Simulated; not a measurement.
Reactions of `[SiH3]N[SiH2][SeH]`.

Calculated with an electronic-structure code (gas phase, PBE0-D4/def2-TZVP geometries, no zero-point term in ΔE). CCSD(T)/CBS adds triple-zeta CCSD(T) − MP2 to the extrapolated MP2 energy (def2 sets, frozen cores). This one scheme is used for every species. Functionals use def2-TZVPP. Open shells (•) are unrestricted, without spin–orbit coupling. Elements past krypton have def2 core potentials. For Br, Se, Sn outer-core shells are correlated without core-valence functions, which leaves a few kJ/mol of doubt a bond. Scalar relativity is left out up to krypton. Each species was taken in one conformer, which may not be the lowest.

```tsv
reaction	ωB97M-V (eV)
`[SiH3]N[SiH2][SeH]` → `[SeH]`• + `[SiH2]N[SiH3]`•	3.65
`[SiH3]N[SiH2][SeH]` + `C=C(F)B[SiH3]` → `C=C([SeH])B[SiH3]` + `F[SiH2]N[SiH3]`	-1.10
`[SiH3]N[SiH2][SeH]` + `CC(=N)CBr` → `CC(=N)C[SeH]` + `[SiH3]N[SiH2]Br`	-0.49
`[SiH3]N[SiH2][SeH]` → `N[SiH]([SiH3])[SeH]`	0.64
`[SiH3]N[SiH2][SeH]` → `N[SiH2][Se][SiH3]`	-0.13
`[SiH3]N[SiH2][SeH]` + `B[SiH2]CS` → `SC[SiH2][SeH]` + `B[SiH2]N[SiH3]`	0.10
`[SiH3]N[SiH2][SeH]` + `C[SiH2][SnH3]` → `C[SiH2][SiH2][SeH]` + `[SiH3][NH][SnH3]`	0.92
```

Give the CCSD(T)/CBS values in the same order. (Best estimate.)

The program gave: 3.77, -1.23, -0.48, 0.61, -0.14, 0.10, 0.86 eV.

Largest T1 diagnostic: 0.014, for `[SiH2]N[SiH3]`•.

Wall-clock times of runs on species here (2 to 12 atoms): PBE0-D4/def2-TZVPP single point (17 runs), 0.45 to 6 s each on 2 to 4 threads; CCSD(T)/def2-TZVPP single point (17 runs), 1.4 s to 10 min each on 2 to 4 threads, plus one NVIDIA H100 GPU for one of the runs. They ran on various AMD EPYC, Arm Neoverse and Intel Xeon processors (where recorded). Some hosts and some GPUs were shared with other jobs. The program was a development build.
